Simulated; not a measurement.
Consider the formal exchange of groups at a Zn–C bond: `[F][Zn][CH2]S` + `CC(C)C(C)S` → `C[CH](S)[Zn][F]` + `CC(C)CS`.

Isolated molecules relaxed with PBE0-D4/def2-TZVP; ΔE leaves out vibrations. CCSD(T)/CBS adds triple-zeta CCSD(T) − MP2 to the extrapolated MP2 energy (def2 sets, frozen cores). Functionals use def2-TZVPP. Scalar relativity is left out up to krypton. One conformer a species, not always the lowest.

Q: Is it downhill or uphill in electronic energy at CCSD(T)/CBS, and by how much? (An estimate is asked.)

A: The calculation gave: Uphill: ΔE = +8.6 kJ/mol.

Q: What do these levels give: PBE-D4, PBE0-D4, ωB97X-V, B2PLYP, r2SCAN, HF/def2-TZVPP, SCS-MP2/def2-TZVPP, CCSD/def2-TZVPP, CCSD(T)/def2-TZVPP, MP2/def2-QZVPP, SCS-MP2/def2-QZVPP, CCSD/CBS(def2)? (Estimate.)

A: the program gave: PBE-D4 3.4, PBE0-D4 5.6, ωB97X-V 7.5, B2PLYP 4.0, r2SCAN 4.1, HF/def2-TZVPP 3.2, SCS-MP2/def2-TZVPP 7.4, CCSD/def2-TZVPP 7.7, CCSD(T)/def2-TZVPP 8.2, MP2/def2-QZVPP 9.4, SCS-MP2/def2-QZVPP 7.7, CCSD/CBS(def2) 8.1 kJ/mol.

Largest T1 diagnostic among the species: 0.016.

The D4 term adds +3.5 kJ/mol with B3LYP and +2.1 kJ/mol with PBE0; it sums over pairs of atoms, weighted by their polarisabilities, and B3LYP, whose exchange is more repulsive, gets the larger term. In def2-TZVPP, CCSD(T) changes the Hartree–Fock value by +5.0 kJ/mol (the triples alone add +0.4 kJ/mol) and MP2 changes it by +5.8 kJ/mol.

B3LYP here is the variant with VWN-RPA as its local correlation; programs differ in this.

Wall times of runs on species here (7 to 18 atoms): PBE-D4/def2-TZVPP single point (4 runs), 2 to 24 s each on 2 to 4 threads, plus one NVIDIA H100 GPU for 2 of the runs; PBE0-D4/def2-TZVP vibrational analysis, 78 s on 4 threads. The processor was AMD EPYC 7R13 (where recorded). Some hosts and some GPUs were shared, so the times are rough. The program was a development build.
